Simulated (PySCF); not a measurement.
Species: C7H5FO.
Atom-mapped SMILES: `[O:1]=[CH:2][c:3]1[cH:4][cH:5][c:6]([F:7])[cH:8][cH:9]1` (hydrogens: H10 on C2; H11 on C4; H12 on C5; H13 on C8; H14 on C9)

The same species was optimised twice, with GFN2-xTB and with PBE0-D3(BJ)/def2-SVP (PySCF), and the same property calculations (PySCF, gas phase) were run on both structures.

```csv
coordinate,GFN2-xTB,PBE0-D3(BJ)/def2-SVP,change
C6–F7 (Å),1.344,1.328,-0.016
C8–C9 (Å),1.381,1.391,+0.010
C5–C6 (Å),1.386,1.394,+0.008
C2–C3 (Å),1.469,1.477,+0.008
C4–C5 (Å),1.379,1.387,+0.008
C3–C4 (Å),1.397,1.402,+0.005
C6–C8 (Å),1.386,1.391,+0.005
C3–C9 (Å),1.395,1.399,+0.004
O1=C2 (Å),1.204,1.205,+0.001
O1–C2–C3 (°),125.2,124.6,-0.6
C2–C3–C4 (°),119.7,120.0,+0.3
C2–C3–C9 (°),120.6,120.3,-0.3
C3–C9–C8 (°),120.3,120.6,+0.3
C6–C8–C9 (°),118.7,118.5,-0.2
C4–C5–C6 (°),118.5,118.7,+0.2
C3–C4–C5 (°),120.5,120.4,-0.1
F7–C6–C8 (°),118.8,118.9,+0.1
O1–C2–C3–C4 (°),0,-1,-1
```

Rotational constants: A = 5149, B = 983.1, C = 825.5 MHz (GFN2-xTB) against A = 5108, B = 978.7, C = 821.4 MHz (PBE0-D3(BJ)/def2-SVP). Point groups within 0.08 Å: Cs and Cs.

On the GFN2-xTB structure: HOMO (eV) -7.69 [PBE0/pcSseg-1]; LUMO (eV) -1.95 [PBE0/pcSseg-1]; dipole (D) 2.26 [PBE0/pcSseg-1]; GIAO shielding of O1 (ppm) -321.2 [PBE0/pcSseg-1]; GIAO shielding of C2 (ppm) -6.7 [PBE0/pcSseg-1]; GIAO shielding of C3 (ppm) 49.8 [PBE0/pcSseg-1]; GIAO shielding of C4/C9 (mean) (ppm) 47.5 [PBE0/pcSseg-1]; GIAO shielding of C5/C8 (mean) (ppm) 65.0 [PBE0/pcSseg-1]; GIAO shielding of C6 (ppm) 9.9 [PBE0/pcSseg-1]; GIAO shielding of F7 (ppm) 273.0 [PBE0/pcSseg-1].

What do these properties become on the PBE0-D3(BJ)/def2-SVP structure?

| property | level | on GFN2-xTB | on PBE0-D3(BJ)/def2-SVP | change |
| --- | --- | --- | --- | --- |
| HOMO (eV) | PBE0/pcSseg-1 | -7.69 | -7.69 | 0.00 |
| LUMO (eV) | PBE0/pcSseg-1 | -1.95 | -1.93 | +0.02 |
| dipole (D) | PBE0/pcSseg-1 | 2.26 | 2.31 | +0.05 |
| energy, GFN2-xTB geometry as zero (kcal/mol) | PBE0/pcSseg-1 | 0.0 | -0.1 | -0.1 |
| GIAO shielding of O1 (ppm) | PBE0/pcSseg-1 | -321.2 | -323.7 | -2.5 |
| GIAO shielding of C2 (ppm) | PBE0/pcSseg-1 | -6.7 | -7.3 | -0.6 |
| GIAO shielding of C3 (ppm) | PBE0/pcSseg-1 | 49.8 | 48.5 | -1.3 |
| GIAO shielding of C4/C9 (mean) (ppm) | PBE0/pcSseg-1 | 47.5 | 45.7 | -1.8 |
| GIAO shielding of C5/C8 (mean) (ppm) | PBE0/pcSseg-1 | 65.0 | 63.3 | -1.7 |
| GIAO shielding of C6 (ppm) | PBE0/pcSseg-1 | 9.9 | 10.0 | +0.1 |
| GIAO shielding of F7 (ppm) | PBE0/pcSseg-1 | 273.0 | 274.6 | +1.6 |

The heavy atoms differ by 0.011 Å rms after alignment. Among bonds between heavy atoms C6–F7 changes most (-0.016 Å). Changes are differences of the printed values. Neither structure is proved a minimum here.

Shape of the structure used: `[O:1]=[CH:2][c:3]1[cH:4][cH:5][c:6]([F:7])[cH:8][cH:9]1`: O1–C2–C3–C4 -1°.

Wall time of the runs with 14 atoms in the input: PBE0/pcSseg-1 NMR shielding (2 runs), 20 to 26 s each; PBE0-D3(BJ)/def2-SVP geometry optimisation, 47 s. They ran on one thread (processor not recorded). The times give a sense of scale, and aren't a controlled comparison.
